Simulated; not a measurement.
Results of a calculation; reference values are marked as such.
Neutral moscovium, 115 electrons, occupied as [Rn] 5f12.5 6d10 7s1.5 7p5 (fractional occupations, a model configuration). Level of theory: Dirac Kohn-Sham, PBEsol, spin-unpolarised, spherical densities, finite nucleus; open shells are shared between the two j in proportion to 2j + 1; Fermi nuclear charge, rms radius 6.1 fm (estimated from 0.836 A^(1/3) + 0.57 fm) (a radial shooting solver on a logarithmic mesh with Libxc functionals).

Spin-orbit splittings of the eigenvalues, e(l+1/2) - e(l-1/2), with zeta = 2 splitting/(2l+1) and mean radii in bohr:

\begin{tabular}{lrrrrr}
shell & occ. & splitting (eV) & zeta (eV) & <r> j=l-1/2 & <r> j=l+1/2 \\ \hline
2p & 6 & 12640 & 8427 & 0.02928 & 0.04325 \\
3p & 6 & 3071 & 2047 & 0.09359 & 0.1185 \\
3d & 10 & 505.7 & 202.3 & 0.1008 & 0.1074 \\
4p & 6 & 883.0 & 588.7 & 0.2133 & 0.2584 \\
4d & 10 & 138.2 & 55.28 & 0.2494 & 0.2611 \\
4f & 14 & 41.05 & 11.73 & 0.2400 & 0.2454 \\
5p & 6 & 259.3 & 172.9 & 0.4346 & 0.5208 \\
5d & 10 & 36.23 & 14.49 & 0.5462 & 0.5708 \\
5f & 12.5 & 8.209 & 2.345 & 0.6404 & 0.6547 \\
6p & 6 & 60.63 & 40.42 & 0.9005 & 1.109 \\
6d & 10 & 5.700 & 2.280 & 1.346 & 1.432 \\
7p & 5 & 6.833 & 4.555 & 2.300 & 3.192 \\
\end{tabular}

Cost: the calculation behind this took 0.2 s of wall time on one thread (processor not recorded).
